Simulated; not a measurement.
C₄H₈Ge (`C=[CH][GeH]1[CH2][CH2]1`), relaxed with RKS PBE-D4/def2-SVP in the Gaussian-basis code of the program from a rough embedded geometry. The force threshold is 0.03 eV/Å; the program also tests the step.

Charge 0, multiplicity 1.

Start:

```xyz
13

C     1.055   -0.542    1.941
C     0.019   -0.952    1.333
Ge   -0.101   -0.832   -0.558
C     0.006    1.091   -1.157
C    -1.334    0.596   -1.244
H     1.974   -0.137    1.388
H     1.173   -0.600    3.013
H    -0.824   -1.326    1.861
H     0.915   -1.621   -1.494
H     0.574    1.212   -2.060
H     0.191    1.730   -0.233
H    -1.657    0.425   -2.328
H    -1.992    0.956   -0.462
```

```json
{"step": "1", "energy (eV)": "-60769.3195", "largest force (eV/Å)": "3.659", "largest move (Å)": "0.000"}
{"step": "2", "energy (eV)": "-60769.9760", "largest force (eV/Å)": "0.868", "largest move (Å)": "0.194"}
{"step": "3 (rejected)", "energy (eV)": "-60769.9708", "largest force (eV/Å)": "1.249", "largest move (Å)": "0.153"}
{"step": "4", "energy (eV)": "-60770.0715", "largest force (eV/Å)": "0.464", "largest move (Å)": "0.075"}
{"step": "5", "energy (eV)": "-60770.1216", "largest force (eV/Å)": "0.310", "largest move (Å)": "0.100"}
{"step": "6", "energy (eV)": "-60770.1406", "largest force (eV/Å)": "0.367", "largest move (Å)": "0.150"}
{"step": "7", "energy (eV)": "-60770.1449", "largest force (eV/Å)": "0.264", "largest move (Å)": "0.071"}
{"step": "8", "energy (eV)": "-60770.1528", "largest force (eV/Å)": "0.130", "largest move (Å)": "0.085"}
{"step": "9", "energy (eV)": "-60770.1571", "largest force (eV/Å)": "0.330", "largest move (Å)": "0.199"}
{"step": "10", "energy (eV)": "-60770.1683", "largest force (eV/Å)": "0.271", "largest move (Å)": "0.112"}
{"step": "11", "energy (eV)": "-60770.1805", "largest force (eV/Å)": "0.263", "largest move (Å)": "0.163"}
{"step": "12", "energy (eV)": "-60770.1872", "largest force (eV/Å)": "0.331", "largest move (Å)": "0.191"}
{"step": "13", "energy (eV)": "-60770.1916", "largest force (eV/Å)": "0.389", "largest move (Å)": "0.160"}
{"step": "14", "energy (eV)": "-60770.1985", "largest force (eV/Å)": "0.162", "largest move (Å)": "0.200"}
{"step": "15 (rejected)", "energy (eV)": "-60770.1887", "largest force (eV/Å)": "0.150", "largest move (Å)": "0.113"}
{"step": "16", "energy (eV)": "-60770.2064", "largest force (eV/Å)": "0.047", "largest move (Å)": "0.055"}
{"step": "17", "energy (eV)": "-60770.2077", "largest force (eV/Å)": "0.033", "largest move (Å)": "0.053"}
{"step": "18", "energy (eV)": "-60770.2083", "largest force (eV/Å)": "0.104", "largest move (Å)": "0.085"}
{"step": "19", "energy (eV)": "-60770.2087", "largest force (eV/Å)": "0.071", "largest move (Å)": "0.031"}
{"step": "20", "energy (eV)": "-60770.2091", "largest force (eV/Å)": "0.026", "largest move (Å)": "0.008"}
{"step": "21", "energy (eV)": "-60770.2094", "largest force (eV/Å)": "0.017", "largest move (Å)": "0.034"}
{"step": "22", "energy (eV)": "-60770.2097", "largest force (eV/Å)": "0.027", "largest move (Å)": "0.068"}
```

End:

```xyz
13

C     0.751   -0.313    2.106
C     0.334   -1.218    1.199
Ge   -0.026   -0.815   -0.657
C     0.276    1.016   -1.300
C    -1.207    0.707   -1.073
H     0.960    0.738    1.837
H     0.906   -0.585    3.165
H     0.156   -2.261    1.522
H     0.033   -1.966   -1.676
H     0.617    1.139   -2.342
H     0.757    1.728   -0.608
H    -1.858    0.639   -1.962
H    -1.698    1.191   -0.211
```

Run time 44 s (2 threads of an AMD EPYC 7R13 on a shared host); peak host memory 0.24 GiB.
